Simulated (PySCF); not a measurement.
Isomers of C8H11 (doublet state), from PySCF, PBE0-D3(BJ)/def2-SVP geometry optimisation, gas phase. One conformer each, no zero-point energy, no frequencies.

Question: Which isomer lies lowest at this level?
A. `[CH3:1][CH:2][C:3]1=[CH:4][CH2:5][CH:6]=[CH:7][CH2:8]1` (doublet state) with C1–C2–C3–C4 179°: A = 4454, B = 1432, C = 1105 MHz, dipole 0.22 D
B. `[CH3:1][CH2:2][C:3]1=[CH:4][CH:5][CH:6]=[CH:7][CH2:8]1` (doublet state) with C1–C2–C3–C4 114°: A = 4346, B = 1429, C = 1161 MHz, dipole 0.77 D
C. `[CH3:1][CH2:2][C:3]1=[C:4][CH2:5][CH:6]=[CH:7][CH2:8]1` (doublet state) with C1–C2–C3–C4 -3°: A = 4349, B = 1424, C = 1102 MHz, dipole 0.74 D
D. `[CH3:1][CH2:2][C:3]1=[CH:4][CH2:5][C:6]=[CH:7][CH2:8]1` (doublet state) with C1–C2–C3–C4 -112°: A = 4096, B = 1461, C = 1174 MHz, dipole 1.19 D
E. `CC1=C[C@@H]2C[CH][C@H]1C2` [radical]: A = 3692, B = 1998, C = 1868 MHz, dipole 0.41 D

Answer: B. That is `CCC1=C[CH]C=CC1` [radical], 11.6 kcal/mol below the next.

```tsv
SMILES	mapped SMILES	E (Eh)	relative (kcal/mol)	relative (kJ/mol)	dipole (D)	⟨S²⟩
CCC1=C[CH]C=CC1	[CH3:1][CH2:2][C:3]1=[CH:4][CH:5][CH:6]=[CH:7][CH2:8]1	-310.84263	0.0	0.0	0.77	0.804
C[CH]C1=CCC=CC1	[CH3:1][CH:2][C:3]1=[CH:4][CH2:5][CH:6]=[CH:7][CH2:8]1	-310.82410	11.6	48.7	0.22	0.789
CC1=C[C@@H]2C[CH][C@H]1C2	[CH3:1][C:2]1=[CH:3][C@@H:4]2[CH2:5][CH:6][C@H:7]1[CH2:8]2	-310.81025	20.3	85.0	0.41	0.756
CCC1=[C]CC=CC1	[CH3:1][CH2:2][C:3]1=[C:4][CH2:5][CH:6]=[CH:7][CH2:8]1	-310.78437	36.6	153.0	0.74	0.764
CCC1=CC[C]=CC1	[CH3:1][CH2:2][C:3]1=[CH:4][CH2:5][C:6]=[CH:7][CH2:8]1	-310.78291	37.5	156.8	1.19	0.765
```

Time and hardware: 5 timed runs behind this (PBE0-D3(BJ)/def2-SVP geometry optimisation; inputs of 19 atoms) needed 79 s to 5.9 min of wall time each (median 3 min), on one thread (processor not recorded).
